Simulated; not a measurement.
Cost and result for the atomization energy of C2H6ClInSi (`C=[C]([SiH3])[InH][Cl]`) (11 atoms, 10 bonds).

```xyz
11

C     0.803    0.467    1.237
C     0.127    0.036    0.168
Si    0.489   -1.605   -0.620
In   -1.387    1.340   -0.576
Cl   -1.437    3.272    0.771
H     0.607    1.426    1.715
H     1.596   -0.129    1.690
H     0.872   -1.413   -2.046
H     1.592   -2.300    0.100
H    -0.730   -2.460   -0.603
H    -2.532    1.365   -1.837
```

Total charge 0; spin multiplicity 1. Correlated methods include outer-core shells of In, which these sets cover unevenly. In: def2 effective core potential. All single points use the PBE0-D4/def2-TZVP geometry. It is one conformer, not always the lowest. Program: an electronic-structure code. All runs use 4 threads of an AMD EPYC 9R45 on a shared host. Times are those of one run each, without the atoms' runs, and a repeat can differ threefold. Electronic energies, without spin–orbit coupling; frozen cores. CCSD(T)/CBS adds CCSD(T) − MP2 in def2-TZVPP to the MP2 limit, and its time is that of the two runs behind it. T1 = 0.013. With those shells the extrapolation isn't a true limit. B3LYP takes the VWN-RPA correlation (the form of Gaussian; ORCA's B3LYP/G). HSE06 is the plane-wave form, built on full-range PBE exchange.

CCSD(T)/CBS is a level of theory with its own doubt, some kJ/mol a heavy atom from the limit and from the frozen cores, so smaller differences don't rank the functionals.

| level | functions | wall time | atomization (kJ/mol) | difference from CCSD(T)/CBS | per bond |
| --- | --- | --- | --- | --- | --- |
| revPBE-D4/def2-TZVPP | 280 | 1.1 s | 3544.0 | -63.8 | -6.4 |
| BLYP-D4/def2-TZVPP | 280 | 1.1 s | 3547.5 | -60.3 | -6.0 |
| PBE0-D4/def2-TZVPP | 280 | 1.6 s | 3589.4 | -18.4 | -1.8 |
| BHLYP-D4/def2-TZVPP | 280 | 1.8 s | 3513.3 | -94.5 | -9.5 |
| HSE06-D4/def2-TZVPP | 280 | 1.9 s | 3591.3 | -16.5 | -1.7 |
| CAM-B3LYP-D4/def2-TZVPP | 280 | 2 s | 3592.5 | -15.3 | -1.5 |
| B3LYP-D4/def2-TZVPP (with forces) | 280 | 2.7 s | 3574.5 | -33.3 | -3.3 |
| B2PLYP/def2-TZVPP | 280 | 3 s | 3538.3 | -69.5 | -7.0 |
| CCSD(T)/def2-SVP | 120 | 3 s | 3396.7 | -211.1 | -21.1 |
| B97M-V/def2-TZVPP | 280 | 3.8 s | 3620.7 | 12.9 | 1.3 |
| MP2/def2-QZVPP | 516 | 9.5 s | 3599.2 | -8.6 | -0.9 |
| CCSD(T)/def2-TZVPP | 280 | 87 s | 3515.7 | -92.1 | -9.2 |
| CCSD(T)/CBS(def2) | – | 97 s | 3607.8 | 0.0 | 0.0 |

At CCSD(T), def2-SVP lies −211.1 kJ/mol from the extrapolated value and def2-TZVPP −92.1 kJ/mol: correlation converges slowly with the basis, and small sets miss more of it in the bonded molecule than in its fragments. Leaving LDA and LC-ωPBE aside and taking each functional with its dispersion term where it has one, the values, not all of them listed here, spread over 109.2 kJ/mol, from BHLYP-D4 to PBE-D4. LDA lies +460.5 kJ/mol from PBE without D4, its usual overbinding. From BLYP to BHLYP (50 % exact exchange), in def2-TZVPP and without D4, the atomization energy moves by −14.2 kJ/mol: exact exchange takes away binding that semilocal exchange gives to molecules.

Spin–orbit coupling would lower the free In atoms strongly, and the atomization energy with them, by more than many differences here.
